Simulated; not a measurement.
Input:

Input:
```yaml
crystal:
  periodic: [false, false, false]
  atoms:
    - {symbol: Ge, position_ang: [0.00474138, -0.00523011, 0.31730898]}
    - {symbol: F, position_ang: [0.69536119, 1.27057939, -0.55383190]}
    - {symbol: F, position_ang: [-0.71221944, -1.25198345, -0.57437779]}
basis:
  gaussian:
    orbitals: def2-TZVPD
hamiltonian:
  xc: {name: r2SCANh}
total_charge: 1
magnetization: {spin_polarized: true, initial_magnetization: 1}
output: {forces: true}
```

Task: What final total energy does it print?

Result: -2276.33761 Eh (r2SCANh/def2-TZVPD). The basis has 134 functions.
